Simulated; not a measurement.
Results of a calculation; reference values are marked as such.
Species: neutral plutonium. Configuration: [Rn] 5f6 7s0.5 7p1.5 (fractional occupations, a model configuration).

Level of theory: scalar-relativistic Kohn-Sham, r2SCAN, spin-polarised, spherical densities, finite nucleus; open shells are filled with parallel spins first (spin-orbit coupling, left out, can overturn this in heavy ions); meta-GGA in the generalised Kohn-Sham scheme; Fermi nuclear charge, rms radius 5.8948 fm (a radial shooting solver on a logarithmic mesh with Libxc functionals).

Energy parts (hartree):
| part | energy |
|---|---|
| total | -29552.7124 |
| kinetic | 35025.1722 |
| electron-nucleus | -75055.6947 |
| Hartree | 10968.9958 |
| exchange-correlation | -491.1857 |

Orbitals (lengths in bohr, moments of r in powers of bohr):
1s up: occ. 1; eigenvalue (hartree) -4494.870; <r^4> 1.748e-07; <1/r> 127.4; <r> 0.01322
1s down: occ. 1; eigenvalue (hartree) -4494.870; <r^4> 1.748e-07; <1/r> 127.4; <r> 0.01322
2s up: occ. 1; eigenvalue (hartree) -848.7888; <r^4> 0.00002367; <1/r> 30.08; <r> 0.05548
2s down: occ. 1; eigenvalue (hartree) -848.7892; <r^4> 0.00002367; <1/r> 30.08; <r> 0.05548
2p up: occ. 3; eigenvalue (hartree) -700.1522; <r^4> 0.00002202; <1/r> 24.83; <r> 0.05199
2p down: occ. 3; eigenvalue (hartree) -700.1522; <r^4> 0.00002202; <1/r> 24.83; <r> 0.05199
3s up: occ. 1; eigenvalue (hartree) -216.3667; <r^4> 0.0008321; <1/r> 11.08; <r> 0.1431
3s down: occ. 1; eigenvalue (hartree) -216.3365; <r^4> 0.0008319; <1/r> 11.08; <r> 0.1431
3p up: occ. 3; eigenvalue (hartree) -175.1750; <r^4> 0.001009; <1/r> 9.606; <r> 0.1478
3p down: occ. 3; eigenvalue (hartree) -175.1434; <r^4> 0.001009; <1/r> 9.607; <r> 0.1478
3d up: occ. 5; eigenvalue (hartree) -140.4195; <r^4> 0.0007833; <1/r> 8.880; <r> 0.1347
3d down: occ. 5; eigenvalue (hartree) -140.3956; <r^4> 0.0007830; <1/r> 8.880; <r> 0.1347
4s up: occ. 1; eigenvalue (hartree) -56.13662; <r^4> 0.01660; <1/r> 4.836; <r> 0.3092
4s down: occ. 1; eigenvalue (hartree) -56.12192; <r^4> 0.01661; <1/r> 4.834; <r> 0.3093
4p up: occ. 3; eigenvalue (hartree) -42.64230; <r^4> 0.02324; <1/r> 4.240; <r> 0.3336
4p down: occ. 3; eigenvalue (hartree) -42.63263; <r^4> 0.02324; <1/r> 4.238; <r> 0.3337
4d up: occ. 5; eigenvalue (hartree) -29.36984; <r^4> 0.02911; <1/r> 3.827; <r> 0.3460
4d down: occ. 5; eigenvalue (hartree) -29.35800; <r^4> 0.02909; <1/r> 3.826; <r> 0.3460
4f up: occ. 7; eigenvalue (hartree) -15.48055; <r^4> 0.03257; <1/r> 3.482; <r> 0.3406
4f down: occ. 7; eigenvalue (hartree) -15.45531; <r^4> 0.03243; <1/r> 3.482; <r> 0.3405
5s up: occ. 1; eigenvalue (hartree) -12.63328; <r^4> 0.2979; <1/r> 2.180; <r> 0.6426
5s down: occ. 1; eigenvalue (hartree) -12.54548; <r^4> 0.2934; <1/r> 2.191; <r> 0.6403
5p up: occ. 3; eigenvalue (hartree) -8.45137; <r^4> 0.4921; <1/r> 1.878; <r> 0.7236
5p down: occ. 3; eigenvalue (hartree) -8.32642; <r^4> 0.4837; <1/r> 1.890; <r> 0.7203
5d up: occ. 5; eigenvalue (hartree) -4.09071; <r^4> 1.001; <1/r> 1.565; <r> 0.8461
5d down: occ. 5; eigenvalue (hartree) -3.93131; <r^4> 0.9914; <1/r> 1.576; <r> 0.8422
5f up: occ. 6; eigenvalue (hartree) -0.18785; <r^4> 15.35; <1/r> 0.9815; <r> 1.384
5f down: occ. 0; eigenvalue (hartree) -0.02655; <r^4> 34.80; <1/r> 0.9446; <r> 1.494
6s up: occ. 1; eigenvalue (hartree) -1.96277; <r^4> 7.246; <1/r> 0.9322; <r> 1.417
6s down: occ. 1; eigenvalue (hartree) -1.81824; <r^4> 7.899; <1/r> 0.9130; <r> 1.442
6p up: occ. 3; eigenvalue (hartree) -0.95804; <r^4> 18.26; <1/r> 0.7358; <r> 1.756
6p down: occ. 3; eigenvalue (hartree) -0.85564; <r^4> 19.89; <1/r> 0.7157; <r> 1.794
7s up: occ. 0.5; eigenvalue (hartree) -0.20282; <r^4> 548.2; <1/r> 0.3052; <r> 4.083
7p up: occ. 1.5; eigenvalue (hartree) -0.08344; <r^4> 1931; <1/r> 0.2164; <r> 5.618

The highest occupied level is 7p up at -2.271 eV. Spin moment in Bohr magnetons: 8. The spin density at the nucleus is 74.85 e/bohr^3 (1s 0.24, 2s -0.72, 3s -22.27, 4s 29.06, 5s -98.34, 6s 87.58, 7s 79.31). Summed over all electrons, <r^2> = 120.3 bohr^2, which gives a Langevin (diamagnetic) susceptibility term of -95.3 x 10^-6 cm^3/mol. The density falls to 0.001 e/bohr^3 at r = 5.57 bohr.

The run behind this needed 0.42 s of wall time on one thread (processor not recorded).
